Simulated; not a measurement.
Reactions of `CB(P)C[SiH3]`.

Computed with an electronic-structure code on PBE0-D4/def2-TZVP structures; ΔE is electronic, products minus reactants. CCSD(T)/CBS is the MP2 limit (def2-TZVPP, def2-QZVPP) plus CCSD(T) − MP2 in def2-TZVPP, frozen cores. This one scheme is used for every species, atoms too. For atomizations the MP2-based limit and the directly extrapolated one differ by several kJ/mol either way, and by 10 to 25 for some Ge, Se and Sn compounds, so smaller differences from it don't rank the levels. Functionals use def2-TZVPP. B3LYP here is the variant with VWN-RPA as its local correlation; programs differ in this. No spin–orbit coupling; open shells (•) take unrestricted orbitals. Spin–orbit coupling would lower the free atoms: a little for B, C, Si. One conformer a species, not always the lowest.

| reaction | ωB97M-V (kJ/mol) | B3LYP-D4 (kJ/mol) | HF/CBS(def2) (kJ/mol) | PBE0-D4 (kJ/mol) |
| --- | --- | --- | --- | --- |
| `CB(P)C[SiH3]` + H₂ → `CBP` + `C[SiH3]` | -2 | -4 | -37 | 0 |
| `CB(P)C[SiH3]` + CH₄ → `CB(C)C[SiH3]` + PH₃ | 20 | 26 | 14 | 28 |
| `CB(P)C[SiH3]` + NH₃ → `CB(N)P` + `C[SiH3]` | -108 | -108 | -120 | -104 |
| `CB(P)C[SiH3]` + `N1[SiH2]P1` → `[SiH3]CN1[SiH2]P1` + `CBP` | 97 | 87 | 86 | 95 |
| `CB(P)C[SiH3]` + H–F → `CB(F)C[SiH3]` + PH₃ | -136 | -132 | -161 | -119 |
| `CB(P)C[SiH3]` + `COC[SiH2]F` → `COC[SiH2]P` + `CB(F)C[SiH3]` | -26 | -22 | -26 | -27 |
| `CB(P)C[SiH3]` + BH₃ → `BB(C)C[SiH3]` + PH₃ | 31 | 31 | 31 | 31 |
| `CB(P)C[SiH3]` + `C=C[SiH3]` → `[SiH3]/C=C/C[SiH3]` + `CBP` | 50 | 46 | 39 | 47 |
| `CB(P)C[SiH3]` + H₂S → `CB(S)C[SiH3]` + PH₃ | -67 | -65 | -68 | -64 |
| `CB(P)C[SiH3]` → B• + 2 C• + 10 H• + P• + Si• | 5237 | 5231 | 3969 | 5219 |

(1) Give the CCSD(T)/CBS values in the same order. (Best estimate.)

Largest T1 diagnostic: 0.015, for `CBP`.

## Answers

(1) The calculation gave: -1, 25, -103, 96, -121, -19, 36, 49, -64, 5196 kJ/mol.

Wall-clock times of runs on species here (2 to 16 atoms): PBE0-D4/def2-TZVPP single point (21 runs), 0.05 to 5.5 s each on 2 to 4 threads; CCSD(T)/def2-QZVPP single point (7 runs), 0.15 to 10 s each on 2 threads; PBE0-D4/def2-TZVP relaxation (21 runs), 0.15 s to 2.2 min each on 2 to 4 threads; PBE0-D4/def2-TZVP vibrational analysis (16 runs), 0.15 s to 4.9 min each on 2 to 4 threads. They ran on various AMD EPYC, Arm Neoverse and Intel Xeon processors (where recorded). Some hosts were shared, so the times are rough. The program was a development build.
